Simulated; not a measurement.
Values are calculated unless marked as measured or tabulated.
Initial-state core-level shifts of neutral uranium when its valence configuration changes from [Rn] 5f3 6d1 7s2. Level of theory: scalar-relativistic Kohn-Sham, SCAN, spin-unpolarised, spherical densities, finite nucleus; meta-GGA in the generalised Kohn-Sham scheme; Fermi nuclear charge, rms radius 5.8571 fm (a radial shooting solver on a logarithmic mesh with Libxc functionals). Shifts are changes of the shell-averaged eigenvalues in eV (positive: less bound); the change of the density at the nucleus, which sets a Mossbauer isomer shift, is in e/bohr^3, on a base of 6.763e+06.

valence                   2s       3s       3d       6s  density at nucleus
5f3 6d3               +1.326   +1.291   +1.300   +1.146              -326.3
5f1 6d1 7s2 7p2      -15.472  -16.198  -16.162  -11.486              +347.8
5f4 7s2               +3.694   +3.950   +3.934   +2.502              -109.0
5f2 6d2 7s2           -4.468   -4.810   -4.789   -2.799              +129.9
5f1 6d1.5 7s1.5 7p2  -14.643  -15.383  -15.342  -10.862              +205.2
5f4 6d1 7s1           +4.077   +4.307   +4.296   +2.902              -252.0
5f3 7s2 7p1           -2.610   -2.584   -2.590   -2.658               +23.3
5f3 6d1 7s1 7p1       -1.501   -1.498   -1.497   -1.706              -172.6
5f1 7s2 7p3          -18.467  -19.170  -19.142  -14.346              +359.9

Timing: 10 timed runs behind this took 0.16 to 0.36 s of wall time each (median 0.17 s), on one thread (processor not recorded).
